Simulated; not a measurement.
CH2Cl, charge +1, singlet, geometry from GFN2-xTB (a state made from the parent by changing its charge); WB97M-V/STO-3G.

The input:
Input:
```yaml
crystal:
  periodic: [false, false, false]
  atoms:
    - {symbol: C, position_ang: [-1.02179729, 0.00441857, -0.05802083]}
    - {symbol: Cl, position_ang: [0.54796997, -0.00236959, 0.03111544]}
    - {symbol: H, position_ang: [-1.58802518, 0.94412265, -0.09525762]}
    - {symbol: H, position_ang: [-1.59668052, -0.93035099, -0.08557986]}
basis:
  gaussian:
    orbitals: STO-3G
hamiltonian:
  xc: {name: wB97M-V}
total_charge: 1
```

It wrote (shortened):

```
Functional definition: wB97M-V
189 factors; integrals over basis functions are off by at most 2.7e-5 eV
70 factors; integrals over basis functions are off by at most 1.7e-6 eV
mean field evaluation 1: about -13431.4697 eV, gradient 2.2e1 eV
mean field evaluation 2: about -13431.7470 eV, gradient 2.4e1 eV
mean field evaluation 4: about -13433.4275 eV, gradient 1.4e-1 eV
mean field evaluation 8: about -13433.4068 eV, gradient 1.6e-3 eV
mean field -13433.40683636 eV, -493.6685957461 hartree, gradient 7.9e-5 eV, S^2 0.000000; 0 other end points of the search recorded, 0 dependent functions left out
reference -13433.40685266 eV, -493.6685963451 hartree; 12, 12 occupied and 4, 4 virtual orbitals, 189 factors
Total energy: -13433.40685266 eV, -493.6685963451 hartree
```
